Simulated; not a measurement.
A set of 12 reactions (group exchange), with CCSD(T)/CBS values in kJ/mol:

```tsv
reaction	ΔE
`CB[SiH2]Cl` + `CO[SiH3]` → `[SiH3]OC[SiH2]Cl` + `BC`	-7.0
`C[SiH2]BBr` + `BB` → `BB[SiH2]C` + `BBr`	-8.4
`B[SiH](N)[SiH2]F` + `CCCl` → `CC[SiH2]F` + `B[SiH](N)Cl`	-170.5
`CB(N)O` + CH₃OH → `CB(O)CO` + NH₃	111.2
`N=C(O)[SiH2][SeH]` + `[F][AlH2]` → `[F][AlH][SeH]` + `N=C(O)[SiH3]`	-77.6
`C[SiH2][AlH][F]` + `O=CCO` → `C[SiH2][AlH][CH2]O` + `O=CF`	211.0
`BO[SiH2]S` + `F[SiH](F)[SiH3]` → `B[Si](F)(F)[SiH3]` + `O[SiH2]S`	163.0
`C[Se][Al]([Cl])[Cl]` + CH₃NH₂ → `C[Se]CN` + `[Cl][AlH][Cl]`	142.5
`C=C[SiH](O)I` + `[SiH3]O[SiH3]` → `C=C[SiH2]O[SiH3]` + `O[SiH2]I`	3.9
`CS[SiH](F)S` + `O[SiH3]` → `O[SiH2][SiH](F)S` + CH₃SH	78.8
`C[B](F)[SbH][Cl]` + `OCS` → `CB(F)C(O)S` + `[Cl][SbH2]`	-3.4
`[OH][SbH][NH][SiH3]` + `O[SiH3]` → `O[SiH2][SiH3]` + `[NH2][SbH][OH]`	69.0
```

Isolated molecules relaxed with PBE0-D4/def2-TZVP; ΔE leaves out vibrations. CCSD(T)/CBS is the MP2 limit (def2-TZVPP, def2-QZVPP) plus CCSD(T) − MP2 in def2-TZVPP, frozen cores. This one scheme is used for every species. DFT in def2-TZVPP. def2 core potentials past Kr. For Br, I, Sb, Se outer-core shells are correlated without core-valence functions, which leaves a few kJ/mol of doubt a bond. Scalar relativity is left out up to krypton. Each species was taken in one conformer, which may not be the lowest. Close contacts that the SMILES don't draw, and that count in the energies: Cl···B 2.18 Å in `B[SiH](N)Cl`; S···B 2.43 Å in `CB(F)C(O)S`.

(1) Give the mean, mean absolute and largest difference (level minus CCSD(T)/CBS, kJ/mol) for: PBE-D4, r2SCAN-D4, PBE0-D4, ωB97X-V, ωB97M-V, B2PLYP, PBE, r2SCAN, PBE0, MP2/def2-TZVPP, SCS-MP2/def2-TZVPP, SCS-MP2/def2-QZVPP, HF/CBS(def2), MP2/CBS(def2). (Best estimate.)

The largest T1 diagnostic in the set is 0.016, for `O=CF` (customary mark 0.02).

CCSD(T)/CBS is a level of theory with its own doubt, and the functionals carry their triple-zeta basis error, so these figures describe this set and don't rank the functionals.

Results:

(1) The program gave:
| level | mean | mean absolute | largest |
| --- | --- | --- | --- |
| PBE-D4 | -7.3 | 9.4 | -23.7 |
| r2SCAN-D4 | -4.3 | 5.3 | -14.2 |
| PBE0-D4 | -4.4 | 5.9 | -16.7 |
| ωB97X-V | -2.1 | 3.4 | -11.2 |
| ωB97M-V | -2.8 | 4.0 | -11.9 |
| B2PLYP | -0.6 | 2.5 | 6.1 |
| PBE | -7.5 | 9.4 | -26.6 |
| r2SCAN | -4.3 | 5.5 | -13.8 |
| PBE0 | -4.6 | 6.4 | -19.2 |
| MP2/def2-TZVPP | 0.8 | 5.3 | -15.7 |
| SCS-MP2/def2-TZVPP | 1.7 | 4.3 | 12.5 |
| SCS-MP2/def2-QZVPP | 2.5 | 4.1 | 11.8 |
| HF/CBS(def2) | 6.8 | 8.3 | 29.8 |
| MP2/CBS(def2) | 2.0 | 5.6 | -16.1 |

Wall-clock times of runs on species here (4 to 14 atoms): PBE-D4/def2-TZVPP single point (47 runs), 0.4 to 12 s each on 2 to 4 threads; r2SCAN-D4/def2-TZVPP single point (47 runs), 0.65 to 20 s each on 2 to 4 threads; B97M-V/def2-TZVPP single point (37 runs), 0.9 to 24 s each on 2 to 4 threads; CCSD(T)/def2-QZVPP single point (11 runs), 4.2 to 87 s each on 2 to 4 threads, plus one NVIDIA H100 GPU for 3 of the runs; PBE0-D4/def2-TZVP relaxation (47 runs), 1.4 s to 3.2 min each on 2 to 4 threads, plus one NVIDIA H100 GPU for one of the runs; PBE0-D4/def2-TZVP vibrational analysis (37 runs), 3 s to 3.6 min each on 2 to 4 threads, plus one NVIDIA H100 GPU for one of the runs. They ran on various AMD EPYC, Arm Neoverse and Intel Xeon processors (where recorded). Some hosts and some GPUs were shared with other jobs. The program was a development build.
